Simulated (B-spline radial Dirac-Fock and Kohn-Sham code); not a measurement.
# Magnetic form factor of the 5f shell of Es⁺

System: the Es⁺ ion in the configuration [Rn] 5f10 7s1 7p1 (an excited configuration).

The run's input, task.json:

```json
{"items": [{
  "Z": 99,
  "q": 1,
  "cfg": [[1, 0, 2], [2, 0, 2], [2, 1, 6], [3, 0, 2], [3, 1, 6], [3, 2, 10], [4, 0, 2], [4, 1, 6], [4, 2, 10], [4, 3, 14], [5, 0, 2], [5, 1, 6], [5, 2, 10], [5, 3, 10], [6, 0, 2], [6, 1, 6], [7, 0, 1], [7, 1, 1]],
  "A": 252,
  "rrms": 5.8505,
  "do": ["scatter"],
  "s": [0.0, 0.05, 0.1, 0.15, 0.2, 0.25, 0.3, 0.35, 0.4, 0.45, 0.5, 0.6, 0.7, 0.8, 0.9, 1.0, 1.1, 1.2, 1.4, 1.6, 1.8, 2.0, 2.5, 3.0, 3.5, 4.0, 5.0, 6.0],
  "pz": [0, 0.1, 0.2, 0.3, 0.4, 0.5, 0.6, 0.8, 1.0, 1.2, 1.4, 1.6, 1.8, 2.0, 2.5, 3.0, 4.0, 5.0, 7.0, 10.0, 15.0, 20.0, 30.0, 40.0, 60.0, 100.0],
  "hv_scatter": [1000, 2000, 10000, 17479.3, 20000, 30000, 50000, 200000]
}]}
```

Launch: `python xray_run.py task.json out`

Level of theory: configuration-average Dirac-Fock orbitals; a radial B-spline solver. ⟨j_K⟩ is the integral of the 5f radial density with the spherical Bessel function j_K(4πsr), s = sin θ/λ.

| s (Å⁻¹) | ⟨j0⟩ | ⟨j2⟩ | ⟨j4⟩ | ⟨j6⟩ |
| --- | --- | --- | --- | --- |
| 0 | 1.0000 | 0.0000 | 0.0000 | 0.0000 |
| 0.05 | 0.9742 | 0.0102 | 0.0001 | 0.0000 |
| 0.1 | 0.9016 | 0.0383 | 0.0008 | 0.0000 |
| 0.15 | 0.7942 | 0.0776 | 0.0034 | 0.0001 |
| 0.2 | 0.6676 | 0.1198 | 0.0090 | 0.0005 |
| 0.25 | 0.5364 | 0.1581 | 0.0181 | 0.0016 |
| 0.3 | 0.4120 | 0.1877 | 0.0301 | 0.0037 |
| 0.35 | 0.3016 | 0.2066 | 0.0439 | 0.0069 |
| 0.4 | 0.2088 | 0.2147 | 0.0583 | 0.0113 |
| 0.45 | 0.1344 | 0.2132 | 0.0720 | 0.0168 |
| 0.5 | 0.0776 | 0.2039 | 0.0842 | 0.0230 |
| 0.6 | 0.0080 | 0.1702 | 0.1015 | 0.0363 |
| 0.7 | -0.0192 | 0.1281 | 0.1084 | 0.0488 |
| 0.8 | -0.0218 | 0.0875 | 0.1058 | 0.0586 |
| 0.9 | -0.0127 | 0.0536 | 0.0964 | 0.0648 |
| 1 | -0.0001 | 0.0283 | 0.0828 | 0.0673 |
| 1.1 | 0.0114 | 0.0112 | 0.0676 | 0.0665 |
| 1.2 | 0.0199 | 0.0012 | 0.0525 | 0.0630 |
| 1.4 | 0.0269 | -0.0045 | 0.0270 | 0.0508 |
| 1.6 | 0.0242 | -0.0006 | 0.0102 | 0.0363 |

Radial moments of the shell: ⟨r²⟩ = 1.420, ⟨r⁴⟩ = 4.066, ⟨r⁶⟩ = 22.25 in powers of bohr.

Values without a named source are computed, but for edge energies of neutral atoms, which are taken from tables.
